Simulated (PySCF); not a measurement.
CHF2NOSi, SMILES F[SiH](F)N=C=O. Heavy atoms are numbered as in [SiH:1]([F:2])([F:3])[N:4]=[C:5]=[O:6]. Hydrogens are named by the atom that carries them.

The structure is a stationary point at B3LYP-D3(BJ)/def2-SVP. This is a generated structure with no PubChem entry under its InChIKey; it may be hypothetical. One conformer was computed; it need not be the lowest.

Computed with r2SCAN/def2-TZVP run with PySCF.

ESP charges are fitted to the potential on shells at 1.4 to 2.0 van der Waals radii. Atomic charges (e), one atom of each kind:

```tsv
atom	meta-Löwdin	ESP fit	Mulliken
Si1 (SiH)	1.44	0.80	0.79
F2	-0.49	-0.25	[?]
N4	-0.53	-0.49	-0.28
C5	0.51	0.61	0.34
O6	-0.32	-0.33	[?]
H on Si1	-0.12	-0.08	[?]
```

Problem. Some entries are withheld; supply them. (The exact figures need the calculation; the answer reports its results.)

Solution. 
- F2, Mulliken: -0.30
- O6, Mulliken: -0.21
- H on Si1, Mulliken: -0.02

Computed Mayer and Wiberg (Löwdin basis) orders of the bonds:
| bond | Mayer | Wiberg |
|---|---|---|
| Si1–F2 | 1.14 | 1.73 |
| Si1–F3 | 1.14 | 1.73 |
| Si1–N4 | 1.13 | 1.34 |
| N4–C5 | 2.00 | 2.44 |
| C5–O6 | 2.11 | 2.86 |
